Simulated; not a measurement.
Q: Species: neutral meitnerium. Configuration: [Rn] 5f14 6d8 7s1 (a chosen configuration; the ground configuration is not known). Calculated with a radial shooting solver on a logarithmic mesh with Libxc functionals: Dirac Kohn-Sham, exchange-only PBE, spin-unpolarised, spherical densities, finite nucleus; open shells fill j = l - 1/2 first; Fermi nuclear charge, rms radius 6.02 fm (estimated from 0.836 A^(1/3) + 0.57 fm). Some entries of the table are withheld. Estimate them.

orbital  occ.  eigenvalue (hartree)  <1/r> (bohr^-1)  r(max) (bohr)
1s1/2       2             -6533.326            173.6       0.005677
2s1/2       2             -1309.542            46.06        0.03651
2p1/2       2             -1274.501              (1)            (2)
2p3/2       4             -932.8729              (3)            (4)
3s1/2       2             -347.8048            16.25         0.1047
3p1/2       2             -330.7378              (5)        0.09545
3p3/2       4             -248.6759              (6)         0.1178
3d3/2       4             -221.8230            11.20        0.08922
3d5/2       6             -207.3138            10.41        0.09476
4s1/2       2             -97.45948            6.933         0.2319
4p1/2       2             -89.17889              (7)         0.2262
4p3/2       4             -66.06745              (8)         0.2673
4d3/2       4             -53.12284            4.989         0.2533
4d5/2       6             -49.28120            4.710         0.2641
4f5/2       6             -32.26118            4.492         0.2168
4f7/2       8             -31.14437            4.388         0.2214
5s1/2       2             -24.29757            3.191         0.4640
5p1/2       2             -20.65976            3.087         0.4692
5p3/2       4             -14.20177            2.429         0.5476
5d3/2       4              -8.89164            2.221         0.5690
5d5/2       6              -7.96337            2.106         0.5917
6s1/2       2              -3.98194            1.385         0.9350
6p1/2       2              -2.73985              (9)           (10)
5f5/2       6              -1.80829            1.699         0.6493
5f7/2       8              -1.62792            1.653         0.6626
6p3/2       4              -1.51895             (11)           (12)
7s1/2       1              -0.25103           0.4580          2.315
6d3/2       4              -0.19908           0.6732          1.498
6d5/2       4              -0.12348           0.6055          1.606
7p1/2       0              -0.06393           0.3162          2.991

A: 
(1) 2p1/2 <1/r> (bohr^-1): 46.52
(2) 2p1/2 r(max) (bohr): 0.02424
(3) 2p3/2 <1/r> (bohr^-1): 27.83
(4) 2p3/2 r(max) (bohr): 0.03572
(5) 3p1/2 <1/r> (bohr^-1): 16.27
(6) 3p3/2 <1/r> (bohr^-1): 11.30
(7) 4p1/2 <1/r> (bohr^-1): 6.852
(8) 4p3/2 <1/r> (bohr^-1): 5.158
(9) 6p1/2 <1/r> (bohr^-1): 1.269
(10) 6p1/2 r(max) (bohr): 0.9888
(11) 6p3/2 <1/r> (bohr^-1): 0.9798
(12) 6p3/2 r(max) (bohr): 1.191

Timing: the run behind this needed 0.24 s of wall time on one thread (processor not recorded).
